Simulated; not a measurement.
Coupled-cluster diagnostics for SiMeF3 (CH3F3Si).

Geometry of the singlet (PBE-D4/def2-SVP):

```xyz
8

Si    0.294   -0.589   -0.525
C    -0.350    0.701    0.625
H    -0.353    1.694    0.132
H     0.282    0.764    1.532
H    -1.386    0.462    0.936
F     0.325   -2.053    0.169
F     1.805   -0.263   -1.011
F    -0.616   -0.716   -1.859
```

Correlated methods freeze 9 core orbitals.

Estimate the CCSD(T) correlation energy, the shares of MP2 and (T), T1 and the reference's ⟨S²⟩ for: charge 0, singlet, own geometry in def2-TZVPP; and the rough time on 4 threads of Arm Neoverse V2 on a shared host.


```json
{"state": "charge 0, singlet, own geometry", "basis": "def2-TZVPP", "correlation (eV)": "-29.676", "MP2 share (%)": "95.5", "(T) share (%)": "2.9", "T1": "0.012", "⟨S²⟩ (pure)": "0.00 (0.00)", "wall time": "80 s"}
```
Customary marks for T1 are 0.02 (closed shells), 0.045 (open shells) and about 0.05 (3d metals). T1 stays under 0.02 throughout.
